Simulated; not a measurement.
Reactions of `[SiH3]OC1=CC1`.

Isolated molecules relaxed with PBE0-D4/def2-TZVP; ΔE leaves out vibrations. CBS: MP2 limit from def2 TZ/QZ plus the TZ coupled-cluster correction, frozen cores. This one scheme is used for every species. Functionals use def2-TZVPP. B3LYP here is the variant with VWN-RPA as its local correlation; programs differ in this. For Br outer-core shells are correlated without core-valence functions, which leaves a few kJ/mol of doubt a bond. Scalar relativity is left out up to krypton. Each species was taken in one conformer, which may not be the lowest.

```json
{"reaction": "`[SiH3]OC1=CC1` + `OC[SiH2]Cl` → `[SiH3]OC[SiH2]Cl` + `OC1=CC1`", "B3LYP-D4 (kcal/mol)": "-1.0", "HF/CBS(def2) (kcal/mol)": "-2.2", "CCSD(T)/CBS(def2) (kcal/mol)": "-1.0"}
{"reaction": "`[SiH3]OC1=CC1` + `[SiH3]S[SiH2]S` → `[SiH3]S[SiH2]S[SiH3]` + `OC1=CC1`", "B3LYP-D4 (kcal/mol)": "3.3", "HF/CBS(def2) (kcal/mol)": "8.8", "CCSD(T)/CBS(def2) (kcal/mol)": "3.0"}
{"reaction": "`[SiH3]OC1=CC1` + `C=C(N)Br` → `C=C(Br)N[SiH3]` + `OC1=CC1`", "B3LYP-D4 (kcal/mol)": "8.0", "HF/CBS(def2) (kcal/mol)": "10.6", "CCSD(T)/CBS(def2) (kcal/mol)": "7.6"}
{"reaction": "`[SiH3]OC1=CC1` + CH₃OH → `COC1=CC1` + `O[SiH3]`", "B3LYP-D4 (kcal/mol)": "-4.6", "HF/CBS(def2) (kcal/mol)": "-4.7", "CCSD(T)/CBS(def2) (kcal/mol)": "-4.8"}
{"reaction": "`[SiH3]OC1=CC1` + `[CH2]1[AlH][SiH2]1` → `[SiH3][Al]1[CH2][SiH2]1` + `OC1=CC1`", "B3LYP-D4 (kcal/mol)": "16.0", "HF/CBS(def2) (kcal/mol)": "21.1", "CCSD(T)/CBS(def2) (kcal/mol)": "15.7"}
{"reaction": "`[SiH3]OC1=CC1` + `CNB[SiH3]` → `CN([SiH3])B[SiH3]` + `OC1=CC1`", "B3LYP-D4 (kcal/mol)": "13.7", "HF/CBS(def2) (kcal/mol)": "17.4", "CCSD(T)/CBS(def2) (kcal/mol)": "12.9"}
{"reaction": "`[SiH3]OC1=CC1` + `O[SiH](Cl)Cl` → `[SiH3]O[SiH](Cl)Cl` + `OC1=CC1`", "B3LYP-D4 (kcal/mol)": "-5.3", "HF/CBS(def2) (kcal/mol)": "-6.5", "CCSD(T)/CBS(def2) (kcal/mol)": "-5.1"}
```

Largest T1 diagnostic: 0.014, for `[SiH3][Al]1[CH2][SiH2]1`.

Wall-clock times of runs on species here (6 to 15 atoms): PBE0-D4/def2-TZVPP single point (17 runs), 1 to 8.5 s each on 2 to 4 threads, plus one NVIDIA H100 GPU for one of the runs; CCSD(T)/def2-TZVPP single point (17 runs), 5.5 s to 9.9 min each on 2 to 4 threads, plus one NVIDIA H100 GPU for 2 of the runs. They ran on various AMD EPYC, Arm Neoverse and Intel Xeon processors (where recorded). Some hosts and some GPUs were shared with other jobs. The program was a development build.
